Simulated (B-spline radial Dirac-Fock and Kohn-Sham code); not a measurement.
Form factor and incoherent scattering function of Fm⁹⁸⁺

System: the Fm⁹⁸⁺ ion, 1s2.

Model: Dirac-Fock orbitals of the configuration average with a finite nucleus. Program: a radial B-spline solver. f₀ is the Fourier transform of the spherical electron density, S the Waller-Hartree incoherent function, and s = sin θ/λ. The electron scattering factor follows from the Mott-Bethe formula f_e = 0.023934 Å⁻¹·(Z − f₀)/s².

| s (Å⁻¹) | f₀ | S | f_e (Å) |
| --- | --- | --- | --- |
| 0 | 2.000 | 0.000 | – |
| 0.05 | 2.000 | 0.000 | 938.213 |
| 0.1 | 2.000 | 0.000 | 234.553 |
| 0.15 | 2.000 | 0.000 | 104.246 |
| 0.2 | 2.000 | 0.000 | 58.638 |
| 0.25 | 2.000 | 0.000 | 37.529 |
| 0.3 | 2.000 | 0.001 | 26.062 |
| 0.35 | 2.000 | 0.001 | 19.147 |
| 0.4 | 2.000 | 0.001 | 14.660 |
| 0.45 | 1.999 | 0.001 | 11.583 |
| 0.5 | 1.999 | 0.001 | 9.382 |
| 0.6 | 1.999 | 0.002 | 6.515 |
| 0.7 | 1.999 | 0.003 | 4.787 |
| 0.8 | 1.998 | 0.004 | 3.665 |
| 0.9 | 1.998 | 0.005 | 2.896 |
| 1 | 1.997 | 0.006 | 2.346 |
| 1.1 | 1.996 | 0.007 | 1.939 |
| 1.2 | 1.996 | 0.009 | 1.629 |
| 1.4 | 1.994 | 0.012 | 1.197 |
| 1.6 | 1.992 | 0.015 | 0.916 |
| 1.8 | 1.990 | 0.019 | 0.724 |
| 2 | 1.988 | 0.024 | 0.586 |
| 2.5 | 1.981 | 0.037 | 0.375 |
| 3 | 1.973 | 0.053 | 0.261 |
| 3.5 | 1.964 | 0.071 | 0.192 |
| 4 | 1.953 | 0.093 | 0.147 |
| 5 | 1.928 | 0.142 | 0.094 |
| 6 | 1.897 | 0.200 | 0.065 |

f₀ starts at the number of electrons, 2. The sum of ⟨r²⟩ over the electrons is 0.0004054 bohr². For an ion f_e diverges as s goes to zero, because of the net charge.

Values without a named source are computed, but for edge energies of neutral atoms, which are taken from tables.
